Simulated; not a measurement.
`C=[N][GeH]([F])[Cl]` + H₂ → `[F][GeH2][Cl]` + `C=N` at 298.15 K and 1 bar (hydrogenolysis of a Ge–N bond).

Computed with an electronic-structure code on PBE0-D4/def2-TZVP structures; ΔE is electronic, products minus reactants. CCSD(T)/CBS adds triple-zeta CCSD(T) − MP2 to the extrapolated MP2 energy (def2 sets, frozen cores). This one scheme is used for every species. For Ge outer-core shells are correlated without core-valence functions, which leaves a few kJ/mol of doubt a bond. Scalar relativity is left out up to krypton. One conformer a species, not always the lowest.

```json
{"species": "`C=[N][GeH]([F])[Cl]`", "CCSD(T)/CBS energy (Eh)": "-2730.30204", "H − E (kJ/mol)": "131.9", "S (J/(mol·K))": "348.1"}
{"species": "H₂", "CCSD(T)/CBS energy (Eh)": "-1.17544", "H − E (kJ/mol)": "35.1", "S (J/(mol·K))": "130.4"}
{"species": "`[F][GeH2][Cl]`", "CCSD(T)/CBS energy (Eh)": "-2636.95386", "H − E (kJ/mol)": "65.2", "S (J/(mol·K))": "294.9"}
{"species": "`C=N`", "CCSD(T)/CBS energy (Eh)": "-94.52360", "H − E (kJ/mol)": "115.3", "S (J/(mol·K))": "227.0"}
```

H − E and S are ideal-gas, rigid-rotor, harmonic terms from PBE0-D4/def2-TZVP, for one conformer and one mirror image of each species. For small species the MP2-based limit differs from directly extrapolated CCSD(T) by up to some mEh (0.8 for H₂); such offsets cancel only in part. 1 Eh = 2625.50 kJ/mol, R = 8.31446 J/(mol·K).

**Question.** By hand: ΔE, ΔH, ΔS and ΔG.

**Answer.** ΔE = (-2636.95386) + (-94.52360) − (-2730.30204) − (-1.17544) = 0.00002 Eh = 0.1 kJ/mol. Δ(H − E) = 65.2 + 115.3 − 131.9 − 35.1 = 13.5, so ΔH = 13.6 kJ/mol. ΔS = 294.9 + 227.0 − 348.1 − 130.4 = 43.4 J/(mol·K). ΔG = 13.6 − 298.15 × (43.4)/1000 = 0.7 kJ/mol.

**Question.** By hand: the equilibrium constant, and the temperature at which ΔG would vanish if ΔH and ΔS stayed fixed.

**Answer.** log₁₀ K = −ΔG/(RT ln 10) = -0.1. ΔG = 0 at ΔH/ΔS = 313 K.

TΔS isn't small against ΔH here. The sign of ΔG lies within the doubt. A doubt of 5 kJ/mol in ΔE shifts log₁₀ K by 0.9 here. Other conformers and mirror images would add mixing entropy, several J/(mol·K) or more a flexible species. These are equilibria of isolated gas molecules and say nothing of rates. Largest T1 diagnostic: 0.012 (customary marks: 0.02 for closed shells, 0.045 for open ones).

Wall-clock times of runs on species here (2 to 8 atoms): PBE0-D4/def2-TZVP relaxation (4 runs), 0.15 to 28 s each; PBE0-D4/def2-TZVP vibrational analysis (4 runs), 0.15 to 76 s each. They ran on 2 to 4 threads of Intel Xeon 6975P-C (where recorded). Some hosts were shared with other jobs. The program was a development build.
